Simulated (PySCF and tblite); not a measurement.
Results of a calculation; reference values are marked as such.
System: C7H5NO, numbered as in [CH:1]#[C:2][c:3]1[n:4][o:5][cH:6][c:7]1[CH:8]=[CH2:9].

Motion: rotation about the C7–C8 bond (torsion C3–C7–C8–C9 from 180° to 360°, rising). GFN2-xTB gives an electronic barrier of 4.0 kcal/mol and a reaction energy of 0.0 kcal/mol.

(1) What does PBE0/pcSseg-1 + D3(BJ) give on GFN2-xTB geometries?

Programs: tblite and PySCF.

Results:

(1) A barrier of 3.3 kcal/mol, 0.6 below the tight-binding barrier (from unrounded values), a reaction energy of -0.5 kcal/mol and, with GFN2-xTB thermal terms, ΔG‡(298 K) = 3.5 kcal/mol and k = 3.3×10¹⁰ s⁻¹ (2 equivalent paths).

Run time: the calculation behind this (14 atoms in its input) needed 59 s (wall time) on one thread of Arm Neoverse V2, with a peak memory of 0.89 GiB. The host was shared, so the time is rough.
